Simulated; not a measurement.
Results of a calculation; reference values are marked as such.
Species: the lawrencium ion Lr43.75+. Configuration: [Kr] 4d10 4f(5/2: 6, 7/2: 7.25) (fractional occupations, a model configuration).

Code: a radial shooting solver on a logarithmic mesh with Libxc functionals. Model: Dirac Kohn-Sham, PBE, spin-unpolarised, spherical densities, finite nucleus; Fermi nuclear charge, rms radius 5.95 fm (estimated from 0.836 A^(1/3) + 0.57 fm).

Energy parts (hartree):
part                       energy
total                 -36655.5099
kinetic                48489.7670
electron-nucleus      -94081.9109
Hartree                 9462.7441
exchange-correlation    -526.1102

Orbitals (lengths in bohr, moments of r in powers of bohr; r(max) is where P^2 peaks):
orbital  occ.  eigenvalue (hartree)       <r^4>    r(max)
1s1/2       2             -5694.657   1.047e-07  0.006496
2s1/2       2             -1161.938  0.00001329   0.04044
2p1/2       2             -1129.202   7.252e-06   0.02770
2p3/2       4             -877.8932  0.00001714   0.03818
3s1/2       2             -347.3985   0.0004683    0.1150
3p1/2       2             -331.9700   0.0003858    0.1054
3p3/2       4             -272.0431   0.0007159    0.1258
3d3/2       4             -247.9177   0.0004375   0.09578
3d5/2       6             -236.6436   0.0005168    0.1010
4s1/2       2             -135.1195    0.008515    0.2529
4p1/2       2             -127.8203    0.008304    0.2474
4p3/2       4             -110.6692     0.01383    0.2844
4d3/2       4             -99.22520     0.01307    0.2697
4d5/2       6             -96.15019     0.01483    0.2796
4f5/2       6             -81.28064     0.01181    0.2292
4f7/2    7.25             -80.37272     0.01249    0.2333

The highest occupied level is 4f7/2 at -2187.1 eV. The density falls to 0.001 e/bohr^3 at r = 0.92 bohr. Summed over all electrons, <r^2> = 3.159 bohr^2, which gives a Langevin (diamagnetic) susceptibility term of -2.5 x 10^-6 cm^3/mol. The electron density at the nucleus is 1.569e+07 e/bohr^3.

Run on one thread of a shared host, so times are rough (AMD EPYC 7R43 64-Core Processor): 0.11 s of CPU time, 0.11 s wall, 14 iterations on 2189 mesh points.
